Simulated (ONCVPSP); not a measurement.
## copper: excitation energies, all-electron against ONCV

ONCVPSP 4.0.1 input, shortened (lines: element, Z, core and valence counts, functional; n l f; lmax; l rc ep ncon nbas qcut; lloc lpopt rc5 dvloc0; l nproj debl; icmod fcfact rcfact), PBEsol, scalar-relativistic:

```
  Cu 29.00    4    3  -116133      upf
    1    0    2.00
    2    0    2.00
    2    1    6.00
    3    0    2.00
    3    1    6.00
    3    2   10.00
    4    0    0.50
    2
    0    2.35    0.00    3    8    2.50
    1    1.05    0.00    3    8   13.90
    2    0.85    0.00    3    7   19.10
    4    2    0.55    6.00
    0    2    0.50
    1    1    2.80
    2    2    0.80
    0    0.00    0.00
```

Energies are relative to the spin-unpolarised reference configuration 3p6 3d10 4s0.5; without spin polarisation the order of configurations can differ from experiment. Not all tests gave a result: 1 of 4 tests not solved or not reliable.

```json
{"valence configuration": "3p6 3d10 4s0", "charge": "+1", "ΔE all-electron (eV)": "4.950", "error AE − PS (meV)": "-2.5"}
{"valence configuration": "3p6 3d9 4s0", "charge": "+2", "ΔE all-electron (eV)": "26.263", "error AE − PS (meV)": "-37"}
{"valence configuration": "3p6 3d9 4s2", "charge": "0", "ΔE all-electron (eV)": "-1.169", "error AE − PS (meV)": "+47"}
```

Levels in the configuration 3p6 3d9 4s2:

```json
{"level": "3p", "all-electron (eV)": "-77.167", "pseudo (eV)": "-77.086"}
{"level": "3d", "all-electron (eV)": "-9.546", "pseudo (eV)": "-9.442"}
{"level": "4s", "all-electron (eV)": "-5.832", "pseudo (eV)": "-5.831"}
```

Note: ghosts flagged at negative energy: s at -128.4 eV; no localised positive-energy state flagged. A true bound ghost makes a file unfit for plane-wave use.

The ONCVPSP run behind this took 3.1 s of wall time on one thread (processor not recorded).
